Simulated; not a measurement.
Consider the hydrogenolysis of a Ge–S bond: `N#[C][GeH2][SH]` + H₂ → `N#[C][GeH3]` + H₂S.

Computed with an electronic-structure code on PBE0-D4/def2-TZVP structures; ΔE is electronic, products minus reactants. CCSD(T)/CBS adds triple-zeta CCSD(T) − MP2 to the extrapolated MP2 energy (def2 sets, frozen cores). This one scheme is used for every species. DFT in def2-TZVPP. HSE06 is defined as in plane-wave codes. For Ge outer-core shells are correlated without core-valence functions, which leaves a few kJ/mol of doubt a bond. Scalar relativity is left out up to krypton. One conformer a species, not always the lowest.

`N#[C][GeH2][SH]`:

Cartesian coordinates in Å:
```
N -1.770 1.947 -0.467
C -0.866 1.263 -0.268
Ge 0.630 0.098 0.087
S 0.126 -1.951 -0.555
H 0.896 0.193 1.590
H 1.799 0.570 -0.775
H -0.816 -2.119 0.388
```

H₂:

Z-matrix (Å, degrees):
```
H
H 1 0.746
```

`N#[C][GeH3]`:

Cartesian coordinates in Å:
```
N 2.098 0.777 1.032
C 1.118 0.414 0.550
Ge -0.521 -0.193 -0.256
H -0.300 -0.188 -1.768
H -1.612 0.791 0.164
H -0.784 -1.600 0.279
```

H₂S:

Z-matrix (Å, degrees):
```
S
H 1 1.341
H 1 1.341 2 92.3
```

```tsv
level	ΔE (kcal/mol)
HSE06-D4	5.5
BHLYP-D4	4.4
CAM-B3LYP-D4	3.4
B2PLYP	4.4
r2SCAN	5.7
CCSD/def2-SVP	1.2
CCSD/def2-TZVPP	3.5
CCSD/CBS(def2)	3.9
```

What does CCSD(T)/CBS give? (Best estimate.)

The program gave: +5.0 kcal/mol. The listed levels differ from it by 0.5, -0.6, -1.6, -0.6, 0.7, -3.8, -1.5, -1.1 kcal/mol.

Largest T1 diagnostic among the species: 0.013.

From BLYP to BHLYP (50 % exact exchange), in def2-TZVPP and without D4, ΔE moves by −1.0 kcal/mol. The D4 term adds +2.0 kcal/mol with B3LYP and +1.1 kcal/mol with PBE0; it sums over pairs of atoms, weighted by their polarisabilities, and B3LYP, whose exchange is more repulsive, gets the larger term.

B3LYP here is the variant with VWN-RPA as its local correlation; programs differ in this.

CCSD(T)/CBS has its own doubt, a few kJ/mol and more with outer-core shells, so smaller differences from it don't rank the levels.

Wall-clock times of runs on species here (2 to 7 atoms): PBE0-D4/def2-TZVPP single point (4 runs), 0.05 to 1.9 s each; CCSD(T)/def2-SVP single point (4 runs), 0.1 to 2.6 s each; B3LYP-D4/def2-TZVPP single point (4 runs), 0.1 to 2.8 s each; BHLYP-D4/def2-TZVPP single point (4 runs), 0.1 to 75 s each; CCSD(T)/def2-TZVPP single point (4 runs), 0.1 to 25 s each; PBE0-D4/def2-TZVP vibrational analysis (4 runs), 0.15 to 61 s each. They ran on 2 to 4 threads of Arm Neoverse V1 or Intel Xeon 6975P-C (where recorded). Some hosts were shared, so the times are rough. The program was a development build.
